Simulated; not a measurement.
Species: neutral roentgenium. Configuration: [Rn] 5f14 6d10 7s1 (a chosen configuration; the ground configuration is not known).

All-electron calculation, scalar-relativistic Kohn-Sham, XLYP, spin-polarised, spherical densities, point nucleus; open shells are filled with parallel spins first (spin-orbit coupling, left out, can overturn this in heavy ions). Program: a radial shooting solver on a logarithmic mesh with Libxc functionals.

Energy parts (Ry):
part                        energy
total                  -91855.5328
kinetic                122841.1308
electron-nucleus      -246103.7198
Hartree                 32760.2143
exchange-correlation    -1353.1581

Orbitals (lengths in bohr, moments of r in powers of bohr):
| orbital | occ. | eigenvalue (Ry) | <r> |
|---|---|---|---|
| 1s up | 1 | -13889.43 | 0.009891 |
| 1s down | 1 | -13889.43 | 0.009891 |
| 2s up | 1 | -2815.497 | 0.04162 |
| 2s down | 1 | -2815.497 | 0.04162 |
| 2p up | 3 | -2111.478 | 0.04205 |
| 2p down | 3 | -2111.478 | 0.04205 |
| 3s up | 1 | -751.6160 | 0.1088 |
| 3s down | 1 | -751.6154 | 0.1088 |
| 3p up | 3 | -564.0036 | 0.1187 |
| 3p down | 3 | -564.0030 | 0.1187 |
| 3d up | 5 | -451.4067 | 0.1095 |
| 3d down | 5 | -451.4062 | 0.1095 |
| 4s up | 1 | -213.0357 | 0.2322 |
| 4s down | 1 | -213.0349 | 0.2322 |
| 4p up | 3 | -152.5022 | 0.2612 |
| 4p down | 3 | -152.5013 | 0.2612 |
| 4d up | 5 | -109.6551 | 0.2698 |
| 4d down | 5 | -109.6541 | 0.2698 |
| 4f up | 7 | -69.56170 | 0.2564 |
| 4f down | 7 | -69.56079 | 0.2564 |
| 5s up | 1 | -54.34739 | 0.4594 |
| 5s down | 1 | -54.34629 | 0.4594 |
| 5p up | 3 | -34.32526 | 0.5332 |
| 5p down | 3 | -34.32393 | 0.5332 |
| 5d up | 5 | -18.81411 | 0.6028 |
| 5d down | 5 | -18.81219 | 0.6028 |
| 5f up | 7 | -4.61970 | 0.7304 |
| 5f down | 7 | -4.61728 | 0.7302 |
| 6s up | 1 | -9.36203 | 0.9461 |
| 6s down | 1 | -9.35949 | 0.9460 |
| 6p up | 3 | -4.11579 | 1.199 |
| 6p down | 3 | -4.10983 | 1.198 |
| 6d up | 5 | -0.46983 | 1.873 |
| 6d down | 5 | -0.44515 | 1.866 |
| 7s up | 1 | -0.63749 | 2.563 |
| 7s down | 0 | -0.60085 | 2.583 |

The highest occupied level is 6d down at -6.057 eV. The configuration is held as typed, so some empty levels lie below it. Summed over all electrons, <r^2> = 78.75 bohr^2, which gives a Langevin (diamagnetic) susceptibility term of -62.4 x 10^-6 cm^3/mol.

Time and hardware: the run behind this needed 0.5 s (wall time) on one thread (processor not recorded).
